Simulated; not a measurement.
Reactions of C2H10SiSn (`C[SiH2][SnH2][CH3]`).

Gas-phase electronic energies from the program, PBE0-D4/def2-TZVP geometries. CCSD(T)/CBS is the MP2 limit (def2-TZVPP, def2-QZVPP) plus CCSD(T) − MP2 in def2-TZVPP, frozen cores. This one scheme is used for every species. Double bonds are as drawn, so ΔE can hold a change between cis and trans. Elements past krypton have def2 core potentials. For Br, In, Sn, Te outer-core shells are correlated without core-valence functions, which leaves a few kJ/mol of doubt a bond. Scalar relativity is left out up to krypton. One conformer a species, not always the lowest. Close contacts that the SMILES don't draw, and that count in the energies: Al···Cl 2.46 Å in `Cl[CH2][AlH][Cl]`; Cl···Al 2.46 Å in `C[SiH2][AlH][CH2]Cl`.

```csv
reaction,CCSD(T)/CBS(def2) (eV)
`C[SiH2][SnH2][CH3]` + `O=C[Te][SiH3]` → `[CH3][SnH2][CH]=O` + `C[SiH2][Te][SiH3]`,-0.22
`C[SiH2][SnH2][CH3]` + `BN[SiH2]F` → `BN(C)[SiH2]F` + `[CH3][SnH2][SiH3]`,?
`C[SiH2][SnH2][CH3]` + HBr → `[CH3][SnH3]` + `C[SiH2]Br`,?
`C[SiH2][SnH2][CH3]` + `N=CO` → `[CH3][SnH2][O]C=N` + `C[SiH3]`,0.01
`C[SiH2][SnH2][CH3]` + `Cl[CH2][AlH][Cl]` → `C[SiH2][AlH][CH2]Cl` + `[CH3][SnH2][Cl]`,0.94
`C[SiH2][SnH2][CH3]` + `F/C=C(\F)Cl` → `C[SiH2]/C(F)=C\F` + `[CH3][SnH2][Cl]`,-1.51
`C[SiH2][SnH2][CH3]` + `[NH2][In]([OH])[SH]` → `C[O][In]([NH2])[SH]` + `[CH3][SnH2][SiH3]`,1.04
`C[SiH2][SnH2][CH3]` + `C[SiH2]O` → `C[SiH2]C[SiH2]O` + `[CH3][SnH3]`,0.24
`C[SiH2][SnH2][CH3]` + `S[SiH2]Cl` → `C[SiH2]S[SiH2]Cl` + `[CH3][SnH3]`,-0.40
`C[SiH2][SnH2][CH3]` + `C[SiH](F)S` → `C[Si](C)(F)S` + `C[SiH2][SnH3]`,?
```

Q: Fill in the missing values. (An estimate is asked.)

A: the program gave: `C[SiH2][SnH2][CH3]` + `BN[SiH2]F` → `BN(C)[SiH2]F` + `[CH3][SnH2][SiH3]`: +0.76 eV; `C[SiH2][SnH2][CH3]` + HBr → `[CH3][SnH3]` + `C[SiH2]Br`: -0.75 eV; `C[SiH2][SnH2][CH3]` + `C[SiH](F)S` → `C[Si](C)(F)S` + `C[SiH2][SnH3]`: -0.20 eV.

Largest T1 diagnostic: 0.016, for `O=C[Te][SiH3]`.

Wall times of runs on species here (2 to 15 atoms): PBE0-D4/def2-TZVPP single point (27 runs), 0.5 to 8.5 s each on 2 to 4 threads, plus one NVIDIA H100 GPU for 2 of the runs; PBE0-D4/def2-TZVP vibrational analysis (19 runs), 3.5 s to 6.7 min each on 2 to 4 threads. They ran on various AMD EPYC, Arm Neoverse and Intel Xeon processors (where recorded). Some hosts and some GPUs were shared, and the program was a development build.
